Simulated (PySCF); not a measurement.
Constitutional and geometric isomers with formula H6OSi3. Isolated molecules, 0 K electronic values unless said otherwise. One relaxed conformer stands for each flexible species; it need not be the lowest. Strings in code marks are SMILES.

Level of theory: r2SCAN-D4/def2-TZVP run with PySCF. All candidates: neutral, multiplicity 1. Delta-SCF ions had no search for a lower state. Excitations are Tamm–Dancoff values on a coarser integration grid. The basis has no diffuse functions, so Rydberg states are missing or too high.

| Property | Value |
|---|---|
| T1 excitation (TDA) | 3.25 eV |
| S1 excitation (TDA) | 4.05 eV |
| vertical ionisation energy (Delta-SCF) | 8.50 eV |

Name which member has these values.
A) `O/[SiH]=[SiH]\[SiH3]` (H–O–Si–Si torsion 156°)
B) `O[SiH2][SiH]=[SiH2]` (H–O–Si–Si torsion 169°, O–Si–Si–Si torsion -23°)
C) `O=[SiH][SiH2][SiH3]` (O–Si–Si–Si torsion 8°)
D) `O[SiH]1[SiH2][SiH2]1` (H–O–Si–Si torsion 43°)

D, `O[SiH]1[SiH2][SiH2]1` (H–O–Si–Si torsion 43°). The others give `O=[SiH][SiH2][SiH3]` (O–Si–Si–Si torsion 8°): 3.03 eV, 3.60 eV, 9.43 eV; `O[SiH2][SiH]=[SiH2]` (H–O–Si–Si torsion 169°, O–Si–Si–Si torsion -23°): 1.62 eV, 4.03 eV, 7.73 eV; `O/[SiH]=[SiH]\[SiH3]` (H–O–Si–Si torsion 156°): 1.72 eV, 4.15 eV, 7.75 eV
